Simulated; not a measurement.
## Two structures, one formula

Two relaxed structures of C2H4BN, closed shell (PBE0-D4/def2-TZVP; forces vanish, vibrations not checked).

A:

```
atom    x (Å)    y (Å)    z (Å)
  C1  -0.0158  -1.1064   0.5673
  C2   0.0090   0.1035  -0.0579
  B3   1.1200  -0.8450  -0.2967
  N4  -0.6901   1.2304  -0.1746
  H5  -0.3636   1.9759  -0.7605
  H6  -1.5566   1.3660   0.3159
  H7   2.1454  -1.1413  -0.8088
  H8  -0.6410  -1.6632   1.2508
```

B:

C1  (-0.726, 1.257, -0.164)
C2  (0.040, 0.179, -0.116)
B3  (1.128, -0.854, -0.298)
N4  (0.047, -1.077, 0.512)
H5  (-0.432, 2.098, -0.778)
H6  (-1.652, 1.331, 0.395)
H7  (2.129, -1.336, -0.700)
H8  (-0.534, -1.597, 1.148)
(Å)

Basis: def2-TZVPP; cores frozen in the correlated methods. B3LYP uses VWN-RPA correlation.

(1) Which structure is lower at CCSD(T), and by how much? (Judge from chemistry; the value comes from the calculation.)

No T1 diagnostic of these runs exceeds 0.014.

## Answers

(1) By the calculation: A, by 4.83 kcal/mol (electronic energy, against the other). By their contacts, A is C₂H₄BN ([NH2][C]1[BH][CH]1) and B is C₂H₄BN ([CH2][C]1[BH][NH]1).

All methods give the same order:

```json
{"method": "PBE-D4", "E(B) − E(A) (kcal/mol)": "5.37"}
{"method": "r2SCAN-D4", "E(B) − E(A) (kcal/mol)": "6.26"}
{"method": "PBE0-D4", "E(B) − E(A) (kcal/mol)": "7.15"}
{"method": "B3LYP-D4", "E(B) − E(A) (kcal/mol)": "5.31"}
{"method": "wB97M-V", "E(B) − E(A) (kcal/mol)": "6.31"}
{"method": "HF", "E(B) − E(A) (kcal/mol)": "9.15"}
{"method": "MP2", "E(B) − E(A) (kcal/mol)": "6.11"}
{"method": "CCSD", "E(B) − E(A) (kcal/mol)": "5.48"}
{"method": "CCSD(T)", "E(B) − E(A) (kcal/mol)": "4.83"}
```

Labels in which every atom is bracketed show which atoms are joined, not bond orders.

For scale, one of the runs: CCSD(T)/def2-TZVPP, 180 basis functions, launched by `dft run in.yaml --threads 2 --pin off --events-out ev --progress --plain --max-ram 4352MiB`. The run took 23 s on 2 CPU threads of a Oxide Virtual Turin-like (shared host), with 1.8 GiB of host memory at its peak.
